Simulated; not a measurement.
The numbers below are computed, except where a source is named.
Hf3+, configuration [Xe] 4f14 5d1 (the NIST ground configuration). Code: a radial shooting solver on a logarithmic mesh with Libxc functionals. Model: scalar-relativistic Kohn-Sham, PBE, spin-polarised, spherical densities, point nucleus; open shells are filled with parallel spins first (spin-orbit coupling, left out, can overturn this in heavy ions).

Normalised radial functions P(r) = r R(r), r in bohr:

| r | 5p up | 4f down |
|---|---|---|
| 0.001926 | 0.0045 | 0.0000 |
| 0.002569 | 0.0072 | 0.0000 |
| 0.003454 | 0.0118 | 0.0000 |
| 0.004607 | 0.0189 | 0.0000 |
| 0.006145 | 0.0300 | 0.0000 |
| 0.008196 | 0.0470 | 0.0000 |
| 0.01102 | 0.0728 | 0.0001 |
| 0.0147 | 0.1078 | 0.0003 |
| 0.0196 | 0.1520 | 0.0008 |
| 0.02635 | 0.2011 | 0.0023 |
| 0.03515 | 0.2365 | 0.0061 |
| 0.04688 | 0.2318 | 0.0158 |
| 0.06253 | 0.1533 | 0.0387 |
| 0.08407 | -0.0194 | 0.0909 |
| 0.1121 | -0.2284 | 0.1920 |
| 0.1495 | -0.3432 | 0.3670 |
| 0.2011 | -0.2044 | 0.6306 |
| 0.2682 | 0.1692 | 0.9265 |
| 0.3577 | 0.4878 | 1.1635 |
| 0.477 | 0.3924 | 1.2326 |
| 0.6414 | -0.1608 | 1.0970 |
| 0.8554 | -0.7555 | 0.8360 |
| 1.141 | -1.0070 | 0.5490 |
| 1.534 | -0.8281 | 0.3011 |
| 2.046 | -0.4607 | 0.1379 |
| 2.729 | -0.1685 | 0.0492 |
| 3.64 | -0.0371 | 0.0122 |
| 4.893 | -0.0039 | 0.0017 |
| 6.526 | -0.0002 | 0.0001 |

5p up: eigenvalue -62.815 eV, 3 radial nodes at r = 0.0818, 0.238, 0.596 bohr, <r> = 1.32 bohr, 90 % of the charge inside 1.94 bohr. 4f down: eigenvalue -44.075 eV, 0 radial nodes, <r> = 0.672 bohr, 90 % of the charge inside 1.14 bohr.

Cost: the calculation behind this took 0.41 s of wall time on one thread (processor not recorded).
